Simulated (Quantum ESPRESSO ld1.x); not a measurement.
Values are calculated unless marked as measured or tabulated.
Task: Am70+, 25 electrons, occupied as [Ar] 3d7 (the NIST ground configuration). Level of theory: Dirac Kohn-Sham, exchange-only B88, spin-unpolarised, spherical densities, point nucleus; open shells fill j = l - 1/2 first (ld1.x of Quantum ESPRESSO 7.5).

Spin-orbit splittings of the eigenvalues, e(l+1/2) - e(l-1/2), with zeta = 2 splitting/(2l+1) and mean radii in bohr:

shell  occ.  splitting (eV)  zeta (eV)  <r> j=l-1/2  <r> j=l+1/2
2p        6            4539       3026      0.04314      0.05367
3p        6            1138      758.7       0.1269       0.1439
3d        7               ?          ?       0.1231       0.1281

Estimate the 3d splitting.

Result: 234.5 eV (zeta = 93.80 eV).

Timing: the calculation behind this took 0.67 s of wall time on one thread of Intel Xeon at 2.6 GHz. The host was shared, so the time is rough.
